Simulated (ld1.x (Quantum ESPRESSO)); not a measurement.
Se: excitation energies, all-electron against TM

```json
{
 "Element": "Se (Z = 34)",
 "Generator": "ld1.x (Quantum ESPRESSO) 7.5",
 "Type": "norm-conserving Troullier–Martins (Kleinman–Bylander form)",
 "Functional": "PBE",
 "Relativity": "scalar-relativistic",
 "Frozen core": "[Ne]",
 "Valence charge": "24",
 "Reference configuration": "3s2 3p6 3d10 4s2 4p3 (charge +1)",
 "Partial waves": "3p (bound): rc 0.60 bohr; 3d (bound): rc 0.90 bohr; 3s (bound): rc 0.55 bohr",
 "Local potential": "the s channel",
 "Core correction": "a·sin(br)/r model core inside 0.40 bohr"
}
```

Occupied shells without a wave of their own: 4p, 4s. They enter only through the test configuration that unscreens the potential, and ld1.x also counts them in the model core charge.

Energies are relative to the spin-unpolarised reference configuration 3s2 3p6 3d10 4s2 4p3; without spin polarisation the order of configurations can differ from experiment.

ld1.x takes every shell without a wave as core, so the model core holds the 4p, 4s electrons as well and exchange and correlation see them twice. This cancels in the reference configuration, but the file is broken for other ones, and its errors say nothing about a proper core correction.

| valence configuration | charge | ΔE all-electron (eV) | error AE − PS (meV) |
| --- | --- | --- | --- |
| 3s2 3p6 3d10 4s2 4p4 | 0 | -10.845 | -81 |
| 3s2 3p6 3d10 4s2 4p2 | +2 | 20.348 | -183 |
| 3s2 3p6 3d10 4s2 4p1 | +3 | 51.216 | -727 |
| 3s2 3p6 3d10 4s2 4p3.5 | +0.5 | -6.535 | -13 |
| 3s2 3p6 3d10 4s1 4p4 | +1 | 11.537 | -168 |
| 3s2 3p6 3d9 4s2 4p5 | 0 | 40.828 | -136 |
| 3s2 3p6 3d10 4s2 4p4.3 | -0.3 | -12.438 | -141 |

Levels in the configuration 3s2 3p6 3d10 4s2 4p1:

```csv
level,all-electron (eV),pseudo (eV)
3s,-249.955,-250.257
3p,-189.407,-189.700
3d,-89.442,-89.736
4s,-49.321,-50.163
4p,-36.414,-37.171
```

Time and hardware: the calculation behind this needed 1.9 s (wall time) on one thread (processor not recorded).
